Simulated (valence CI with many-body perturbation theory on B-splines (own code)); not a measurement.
## Forbidden lines of Pa18+

Method: valence CI with perturbative core correlation (CI+MBPT): five valence electrons over a frozen Dirac-Fock core [Xe] 4f14, a basis of 7 s, 7 p, 8 d, 6 f, 4 g, 1 h functions for each j, with the one-electron correlation potential Σ1, the two-electron term Σ2, the three-electron term Σ3, Breit, model QED; selected CI, second order for the rest (own B-spline code, finite nucleus).

No measured levels were compared; by estimate terms of the open shell hold to 2 to 4 % of their energy, and close levels can change places. Among the levels kept, up to 280 cm⁻¹ of a level comes from second order outside the variational space, and about a tenth of that is noise between levels of different J, which matters for small intervals. The list stops below the first excitations out of the core. Only levels of the ground parity were solved; by the run's estimate the other parity begins above the list, which can be wrong where configurations are misplaced.

Lines 1 to 50 of 120 in falling wavelength, among levels below 72.946 eV, chosen from the decays that carry over 1 % of a level's rate. Wavelengths and rates use the calculated energies, so an error of 3000 cm⁻¹ moves a line at 2118 nm by 64 % and its rate by three times that or more. Electric multipoles are in the length gauge, E1 and E2 with the static RPA response of the core. Weak lines are less certain than strong ones. Lines between different terms over intervals too small for the method are left out, as are lines whose strength nearly cancels. Branching is blank where the lifetime is uncertain.

Levels are named by their leading jj configuration (3d3/2^4 stands for four electrons in 3d with j = 3/2), which in mixed levels can hold well under half, so a name can repeat and another be missing. Letters in brackets count levels of one name in rising energy.

```tsv
λ vac (nm)	Upper	Lower	Type	A (s⁻¹)	Branch %
2118	(5d3/2^3 5d5/2^2) J=11/2	(5d3/2^3 5d5/2^2) J=7/2 [a]	E2	2.88e-07	
1677	(5d3/2^3 5d5/2^2) J=9/2	(5d3/2^3 5d5/2^2) J=11/2	M1	2.13e+00	10.6
1128	(5d3/2^3 5d5/2^2) J=7/2 [b]	(5d3/2^3 5d5/2^2) J=5/2 [b]	M1	5.31e+00	2.4
935.9	(5d3/2^3 5d5/2^2) J=9/2	(5d3/2^3 5d5/2^2) J=7/2 [a]	M1	1.45e+01	72.1
801.8	(5d3/2^3 5d5/2^2) J=5/2 [b]	(5d3/2^3 5d5/2^2) J=3/2 [a]	M1	1.87e+01	2.8
618.2	(5d3/2^3 5d5/2^2) J=1/2	(5d3/2^3 5d5/2^2) J=3/2 [a]	M1	1.17e+02	92.8
488.9	(5d3/2^3 5d5/2^2) J=7/2 [a]	(5d3/2^3 5d5/2^2) J=5/2 [a]	M1	9.46e+01	3.2
426.7	(5d3/2^3 5d5/2^2) J=7/2 [b]	(5d3/2^3 5d5/2^2) J=7/2 [a]	M1	3.14e+01	14.2
371.6	(5d3/2^2 5d5/2^3) J=1/2 [a]	(5d3/2^3 5d5/2^2) J=3/2 [b]	M1	1.92e+02	2.2
364.7	(5d3/2^2 5d5/2^3) J=1/2 [b]	(5d3/2^2 5d5/2^3) J=3/2 [a]	M1	2.05e+02	2.4
359.7	(5d3/2^3 5d5/2^2) J=3/2 [b]	(5d3/2^3 5d5/2^2) J=1/2	M1	2.84e+01	2.1
344.8	(5d3/2^2 5d5/2^3) J=7/2 [b]	(5d3/2^2 5d5/2^3) J=7/2 [a]	M1	6.72e+01	2.4
343.0	(5d3/2^2 5d5/2^3) J=9/2 [c]	(5d3/2^2 5d5/2^3) J=9/2 [b]	M1	1.82e+02	5.3
317.4	(5d3/2^3 5d5/2^2) J=3/2 [b]	(5d3/2^3 5d5/2^2) J=5/2 [b]	M1	7.31e+01	5.3
301.3	(5d3/2^2 5d5/2^3) J=5/2 [b]	(5d3/2^3 5d5/2^2) J=3/2 [b]	M1	2.06e+02	2.7
285.5	(5d3/2^3 5d5/2^2) J=5/2 [b]	(5d3/2^3 5d5/2^2) J=5/2 [a]	M1	5.30e+02	79.2
269.6	(5d3/2^2 5d5/2^3) J=3/2 [c]	(5d3/2^2 5d5/2^3) J=1/2 [b]	M1	1.21e+02	3.1
227.4	(5d3/2^3 5d5/2^2) J=3/2 [b]	(5d3/2^3 5d5/2^2) J=3/2 [a]	M1	2.01e+02	14.6
217.5	(5d3/2^2 5d5/2^3) J=3/2 [b]	(5d3/2^2 5d5/2^3) J=5/2 [a]	M1	1.37e+02	3.2
217.4	(5d3/2^2 5d5/2^3) J=9/2 [a]	(5d3/2^3 5d5/2^2) J=7/2 [b]	M1	5.76e+02	12.2
210.6	(5d3/2^2 5d5/2^3) J=3/2 [c]	(5d3/2^2 5d5/2^3) J=5/2 [c]	M1	2.11e+02	5.4
206.7	(5d3/2^2 5d5/2^3) J=5/2 [c]	(5d3/2^3 5d5/2^2) J=3/2 [b]	M1	1.37e+03	13.8
204.0	(5d3/2^2 5d5/2^3) J=7/2 [a]	(5d3/2^3 5d5/2^2) J=5/2 [b]	M1	1.09e+03	15.7
194.9	(5d3/2^3 5d5/2^2) J=5/2 [a]	(5d3/2^4 5d5/2) J=5/2	M1	5.13e+03	100.0
194.1	(5d3/2^2 5d5/2^3) J=5/2 [a]	(5d3/2^3 5d5/2^2) J=7/2 [a]	M1	9.87e+02	7.2
189.0	(5d3/2^2 5d5/2^3) J=7/2 [a]	(5d3/2^3 5d5/2^2) J=9/2	M1	1.59e+03	22.9
182.8	(5d3/2^2 5d5/2^3) J=1/2 [a]	(5d3/2^3 5d5/2^2) J=1/2	M1	2.98e+03	34.5
179.1	(5d3/2^2 5d5/2^3) J=5/2 [b]	(5d3/2^3 5d5/2^2) J=7/2 [b]	M1	7.95e+02	10.5
179.0	(5d3/2 5d5/2^4) J=7/2 [a]	(5d3/2^2 5d5/2^3) J=5/2 [c]	M1	1.00e+03	6.1
177.7	(5d3/2^2 5d5/2^3) J=11/2	(5d3/2^3 5d5/2^2) J=9/2	M1	7.14e+02	14.8
173.4	(5d3/2 5d5/2^4) J=5/2 [a]	(5d3/2^2 5d5/2^3) J=3/2 [a]	M1	1.17e+03	5.1
170.1	(5d3/2^2 5d5/2^3) J=1/2 [b]	(5d3/2^3 5d5/2^2) J=3/2 [b]	M1	9.73e+01	1.1
169.0	(5d3/2^2 5d5/2^3) J=3/2 [a]	(5d3/2^3 5d5/2^2) J=1/2	M1	5.02e+02	3.5
166.1	(5d3/2 5d5/2^4) J=7/2 [a]	(5d3/2^2 5d5/2^3) J=9/2 [b]	M1	1.02e+03	6.2
164.3	(5d3/2 5d5/2^4) J=3/2 [a]	(5d3/2^2 5d5/2^3) J=5/2 [c]	M1	1.26e+03	6.1
160.7	(5d3/2^2 5d5/2^3) J=11/2	(5d3/2^3 5d5/2^2) J=11/2	M1	4.09e+03	85.1
159.1	(5d3/2^2 5d5/2^3) J=3/2 [a]	(5d3/2^3 5d5/2^2) J=5/2 [b]	M1	2.18e+03	15.0
157.3	(5d3/2^2 5d5/2^3) J=7/2 [a]	(5d3/2^3 5d5/2^2) J=7/2 [a]	M1	2.51e+03	36.1
154.6	(5d3/2^2 5d5/2^3) J=5/2 [b]	(5d3/2^3 5d5/2^2) J=5/2 [b]	M1	3.11e+03	41.0
154.5	(5d3/2^2 5d5/2^3) J=9/2 [a]	(5d3/2^3 5d5/2^2) J=11/2	M1	1.60e+03	34.1
150.3	(5d3/2^3 5d5/2^2) J=3/2 [b]	(5d3/2^3 5d5/2^2) J=5/2 [a]	M1	1.93e+02	14.1
150.0	(5d3/2^2 5d5/2^3) J=9/2 [b]	(5d3/2^3 5d5/2^2) J=7/2 [b]	M1	8.24e+02	8.0
147.1	(5d3/2^2 5d5/2^3) J=5/2 [d]	(5d3/2^2 5d5/2^3) J=5/2 [b]	M1	7.07e+02	7.3
145.0	(5d3/2^2 5d5/2^3) J=3/2 [c]	(5d3/2^2 5d5/2^3) J=1/2 [a]	M1	4.18e+01	1.1
144.6	(5d3/2^2 5d5/2^3) J=7/2 [b]	(5d3/2^3 5d5/2^2) J=7/2 [b]	M1	8.63e+02	31.3
144.0	(5d3/2^2 5d5/2^3) J=9/2 [a]	(5d3/2^3 5d5/2^2) J=7/2 [a]	M1	2.47e+03	52.5
143.2	(5d3/2^2 5d5/2^3) J=5/2 [d]	(5d3/2^2 5d5/2^3) J=3/2 [a]	M1	2.74e+02	2.8
141.1	(5d3/2^2 5d5/2^3) J=1/2 [a]	(5d3/2^3 5d5/2^2) J=3/2 [a]	M1	5.47e+03	63.2
140.8	(5d3/2^2 5d5/2^3) J=5/2 [c]	(5d3/2^3 5d5/2^2) J=7/2 [b]	M1	2.58e+03	25.9
140.8	(5d3/2 5d5/2^4) J=7/2 [a]	(5d3/2^2 5d5/2^3) J=5/2 [b]	M1	2.67e+03	16.2
```

Timing: the run behind this took 7.1 min of wall time on one thread of Arm Neoverse V2. The host was shared with other jobs, which can slow a run.
